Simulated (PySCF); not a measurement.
The PySCF input:
```python
from pyscf import gto, scf, dft, solvent

mol = gto.M(
    atom='''
Si   -0.02957237   -0.01665973    0.71688715
F     1.17836445   -0.74777119   -0.52759746
F    -1.13236299    0.77368633   -0.58756033
''',
    basis='6-31g',
    charge=-1,
    spin=1,
    verbose=4,
)

mf = dft.UKS(mol)
mf.xc = 'b3lyp'
mf = mf.PCM()
mf.with_solvent.method = 'IEF-PCM'
mf.with_solvent.eps = 4.7113
mf.with_solvent.lebedev_order = 11
mf.kernel()
```

Task: What is the computed <S^2> (B3LYP/6-31G, IEF-PCM(chloroform) in PySCF)?

Result: 0.751

Task: Estimate the Mulliken (on the basis functions themselves) charges in atom order that B3LYP/6-31G, IEF-PCM(chloroform) returns for this input.

Result: Si1 0.16, F2 -0.58, F3 -0.58

Task: Predict the nuclear repulsion energy from B3LYP/6-31G, IEF-PCM(chloroform).

Result: 86.3416 Eh

Task: Estimate the total energy that B3LYP/6-31G, IEF-PCM(chloroform) returns for this input.

Result: -489.2651 Eh

Task: Predict the number of basis functions from B3LYP/6-31G, IEF-PCM(chloroform).

Result: 31

These values belong to the state on which the SCF converged, which isn't shown to be the lowest.
